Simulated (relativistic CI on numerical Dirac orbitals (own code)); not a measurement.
Inner-shell lines of Ta⁵⁰⁺

These numbers are calculated, not measured: Dirac-Coulomb-Breit CI, separate exchange-only KLI orbitals for each configuration, QED by a radiative potential, unscaled Slater integrals (own radial code, finite nucleus).

Configurations in the expansion (outside the closed core 1s2 2s2 3s2 3p6): 2p⁶3d⁵, 2p⁵3d⁶, 2p⁵3d⁵4s. Levels of other configurations are missing.

The table holds the strongest lines. The upper levels have an inner-shell vacancy. Auger decay, open to those above the ionisation limit, is not computed, and radiative decays to configurations outside the model are missing too. Absolute energies can be off by a few tenths of a per cent, so close lines can change order. LS names give the leading component, which can be well under half, for lower levels too. Brackets number the levels in order of energy.

```tsv
E (eV)	Upper	Lower	A (s⁻¹)	gA (s⁻¹)
8383.0	2p⁵3d⁶ ²I°13/2 [108]	2p⁶3d⁵ ²I13/2 [15]	1.18e+15	1.65e+16
8385.9	2p⁵3d⁶ ²F°7/2 [79]	2p⁶3d⁵ ²F7/2 [9]	1.15e+15	9.18e+15
8386.5	2p⁵3d⁶ ⁴G°11/2 [107]	2p⁶3d⁵ ²I11/2 [12]	7.81e+14	9.37e+15
8387.0	2p⁵3d⁶ ²G°9/2 [130]	2p⁶3d⁵ ²G9/2 [25]	1.24e+15	1.24e+16
8393.8	2p⁵3d⁶ ²H°11/2 [73]	2p⁶3d⁵ ²H11/2 [4]	1.88e+15	2.25e+16
8395.5	2p⁵3d⁶ ²D°5/2 [45]	2p⁶3d⁵ ⁴P5/2 [1]	2.27e+15	1.36e+16
8399.1	2p⁵3d⁶ ²F°7/2 [150]	2p⁶3d⁵ ²G9/2 [32]	1.89e+15	1.51e+16
8400.2	2p⁵3d⁶ ²D°5/2 [147]	2p⁶3d⁵ ²F7/2 [29]	1.61e+15	9.64e+15
8401.2	2p⁵3d⁶ ²F°7/2 [135]	2p⁶3d⁵ ²G9/2 [25]	1.70e+15	1.36e+16
8402.0	2p⁵3d⁶ ²G°9/2 [148]	2p⁶3d⁵ ²H11/2 [30]	1.99e+15	1.99e+16
8404.3	2p⁵3d⁶ ²F°7/2 [84]	2p⁶3d⁵ ²G9/2 [6]	1.92e+15	1.54e+16
8405.2	2p⁵3d⁶ ²F°7/2 [120]	2p⁶3d⁵ ⁴G9/2 [14]	1.58e+15	1.26e+16
8405.4	2p⁵3d⁶ ²H°11/2 [123]	2p⁶3d⁵ ²I13/2 [15]	2.08e+15	2.49e+16
8405.5	2p⁵3d⁶ ²D°5/2 [82]	2p⁶3d⁵ ⁴G7/2 [3]	1.73e+15	1.04e+16
8405.8	2p⁵3d⁶ ²G°9/2 [83]	2p⁶3d⁵ ²H11/2 [4]	1.19e+15	1.19e+16
8409.0	2p⁵3d⁶ ²H°9/2 [122]	2p⁶3d⁵ ²I11/2 [12]	1.27e+15	1.27e+16
9577.5	2p⁵3d⁶ ²I°13/2 [166]	2p⁶3d⁵ ²I13/2 [15]	7.54e+14	1.06e+16
9584.4	2p⁵3d⁶ ⁴F°9/2 [156]	2p⁶3d⁵ ²H11/2 [4]	1.20e+15	1.20e+16
9592.9	2p⁵3d⁶ ²H°11/2 [197]	2p⁶3d⁵ ²H11/2 [30]	1.38e+15	1.65e+16
9595.3	2p⁵3d⁶ ²H°11/2 [172]	2p⁶3d⁵ ²I13/2 [15]	1.29e+15	1.55e+16
```

Run time: the calculation behind this took 2.3 s of wall time on one thread (processor not recorded).
